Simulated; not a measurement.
A set of 12 reactions (group exchange), with CCSD(T)/CBS values in kJ/mol:

| reaction | ΔE |
| --- | --- |
| `FCBCF` + `B/N=C\OCC` → `BN=CBCF` + `CCOCF` | 6.5 |
| `N=C[CH2][SnH3]` + `O[SiH3]` → `O[SiH2][CH2][SnH3]` + `C=N` | -29.5 |
| `COB(C)[SeH]` + CH₃NH₂ → `NC[SeH]` + `CBOC` | 114.4 |
| `C[SiH2][CH2][GeH3]` + `C#C` → `C#CC[SiH2]C` + GeH₄ | 14.4 |
| `C[SiH2][Se]C` + `CC` → `CC[Se][SiH2]C` + CH₄ | -12.2 |
| `C[SiH2]C[SiH2]O` + SiH₄ → `O[SiH2][SiH3]` + `C[SiH2]C` | 19.1 |
| `C=C[CH2][GeH3]` + `F/C=C/F` → `C=C/C(F)=C\F` + `[CH3][GeH3]` | -36.1 |
| `O[SiH]([AlH2])S` + `S[SiH]1C[SiH2]1` → `[AlH2][C@H]1[SiH2][Si@@H]1S` + `O[SiH2]S` | -45.8 |
| `B/C=N/CN` + SiH₄ → `NC/N=C/[SiH3]` + BH₃ | 25.8 |
| `BC[CH2][ZnH]` + `C1CO1` → `BCC1CO1` + `[CH3][ZnH]` | -38.7 |
| `CB(N)CCl` + `C=S` → `CB(C=S)CCl` + NH₃ | 107.5 |
| `C[BH][GeH2][Cl]` + SiH₄ → `[SiH3][BH][GeH2][Cl]` + CH₄ | 20.2 |

Computed with an electronic-structure code on PBE0-D4/def2-TZVP structures; ΔE is electronic, products minus reactants. CBS: MP2 limit from def2 TZ/QZ plus the TZ coupled-cluster correction, frozen cores. This one scheme is used for every species. Double bonds are as drawn, so ΔE can hold a change between cis and trans. Functionals use def2-TZVPP. B3LYP here is the variant with VWN-RPA as its local correlation; programs differ in this. Elements past krypton have def2 core potentials. For Ge, Se, Sn outer-core shells are correlated without core-valence functions, which leaves a few kJ/mol of doubt a bond. Scalar relativity is left out up to krypton. One conformer a species, not always the lowest. Close contacts that the SMILES don't draw, and that count in the energies: S···Al 2.49 Å in `O[SiH]([AlH2])S`.

Task: Give the mean, mean absolute and largest difference (level minus CCSD(T)/CBS, kJ/mol) for: PBE-D4, B3LYP-D4, ωB97M-V, B2PLYP, PBE, B3LYP, HF/def2-TZVPP, MP2/def2-TZVPP, CCSD(T)/def2-TZVPP, MP2/def2-QZVPP, SCS-MP2/def2-QZVPP, HF/CBS(def2), MP2/CBS(def2), CCSD/CBS(def2). (Estimate.)

Result: Computed: 
```
             level  mean  mean absolute  largest
            PBE-D4   0.0            9.1     28.6
          B3LYP-D4  -0.1            4.7    -13.1
           ωB97M-V   1.5            3.9     -7.9
            B2PLYP   0.2            4.7    -10.3
               PBE   0.2           10.2     29.6
             B3LYP   0.2            8.0    -16.6
     HF/def2-TZVPP  -0.2            8.1    -19.1
    MP2/def2-TZVPP   0.6            3.5     -8.1
CCSD(T)/def2-TZVPP   0.3            1.2      1.9
    MP2/def2-QZVPP   0.4            3.6     -9.4
SCS-MP2/def2-QZVPP   0.2            3.4    -10.2
      HF/CBS(def2)  -0.5            8.5    -20.7
     MP2/CBS(def2)   0.3            3.6     -9.5
    CCSD/CBS(def2)   0.2            1.4      4.0
```

The largest T1 diagnostic in the set is 0.016, for `C=S` (customary mark 0.02).

CCSD(T)/CBS is a level of theory with its own doubt, and the functionals carry their triple-zeta basis error, so these figures describe this set and don't rank the functionals.

Wall-clock times of runs on species here (4 to 15 atoms): PBE-D4/def2-TZVPP single point (45 runs), 0.3 to 13 s each on 2 to 4 threads, plus one NVIDIA H100 GPU for 3 of the runs; B97M-V/def2-TZVPP single point (29 runs), 0.85 to 22 s each on 2 to 4 threads; wB97M-V/def2-TZVPP single point (45 runs), 0.9 to 38 s each on 2 to 4 threads, plus one NVIDIA H100 GPU for 3 of the runs; CCSD(T)/def2-QZVPP single point (9 runs), 4.6 s to 4.8 min each on 2 threads; MP2/def2-QZVPP single point (34 runs), 3.4 to 83 s each on 2 to 4 threads, plus one NVIDIA H100 GPU for 3 of the runs; PBE0-D4/def2-TZVP vibrational analysis (29 runs), 1.7 s to 6.1 min each on 2 to 4 threads. They ran on various AMD EPYC, Arm Neoverse and Intel Xeon processors (where recorded). Some hosts and some GPUs were shared, so the times are rough. The program was a development build.
